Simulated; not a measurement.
All-electron atom: Hg4+ in [Xe] 4f14 5d8 (the NIST ground configuration).

All-electron calculation, scalar-relativistic Kohn-Sham, SCAN, spin-polarised, spherical densities, finite nucleus; open shells are filled with parallel spins first (spin-orbit coupling, left out, can overturn this in heavy ions); meta-GGA in the generalised Kohn-Sham scheme; Fermi nuclear charge, rms radius 5.4648 fm. Program: a radial shooting solver on a logarithmic mesh with Libxc functionals.

Energy parts (eV):
part                       energy
total                  -533798.95
kinetic                 598912.16
electron-nucleus      -1325687.16
Hartree                 203047.76
exchange-correlation    -10071.71

Orbitals (lengths in bohr, moments of r in powers of bohr; r(90%) holds 90 % of the orbital's charge):
orbital  occ.  eigenvalue (eV)   <1/r>      <r^2>  r(90%)
1s up       1        -83288.06   97.53  0.0003810  0.0304
1s down     1        -83288.06   97.53  0.0003810  0.0304
2s up       1        -14833.09   22.91   0.005792   0.109
2s down     1        -14832.95   22.91   0.005792   0.109
2p up       3        -12796.74   20.29   0.004898   0.103
2p down     3        -12796.60   20.29   0.004898   0.103
3s up       1        -3572.002   8.498    0.03727   0.265
3s down     1        -3571.941   8.498    0.03727   0.265
3p up       3        -2980.308   7.726    0.03845   0.272
3p down     3        -2980.231   7.726    0.03845   0.272
3d up       5        -2355.897   7.256    0.03192   0.256
3d down     5        -2355.760   7.256    0.03192   0.256
4s up       1        -831.8439   3.641     0.1796   0.571
4s down     1        -831.5851   3.640     0.1796   0.571
4p up       3        -636.9530   3.286     0.2052   0.616
4p down     3        -636.7189   3.286     0.2052   0.616
4d up       5        -404.6842   2.948     0.2326   0.669
4d down     5        -404.4216   2.948     0.2324   0.669
5s up       1        -171.9052   1.500     0.9106    1.29
5s down     1        -170.0611   1.508     0.9033    1.28
4f up       7        -148.2225   2.534     0.2807   0.771
4f down     7        -147.8930   2.537     0.2794   0.769
5p up       3        -119.2605   1.288      1.190    1.48
5p down     3        -117.1112   1.294      1.184    1.48
5d up       5         -58.4412  0.9760      2.024    1.98
5d down     3         -56.4010  0.9723      2.052    2.00

The highest occupied level is 5d down at -56.401 eV. The electron density at the nucleus is 2.499e+06 e/bohr^3 (large components only). For comparison, the ionisation energy in NIST's Atomic Spectra Database is 61.2 eV (measured). In exact Kohn-Sham theory the highest level is minus the ionisation energy, but local and semilocal functionals leave it too shallow, through self-interaction and a potential that decays too fast; potentials with the right tail come closer. Spin moment in Bohr magnetons: 2. Summed over all electrons, <r^2> = 33.72 bohr^2, which gives a Langevin (diamagnetic) susceptibility term of -26.7 x 10^-6 cm^3/mol.

Empty levels of this run are not shown, since the potential may be unsettled where no density lies.

The calculation behind this needed 0.28 s on one thread (processor not recorded).
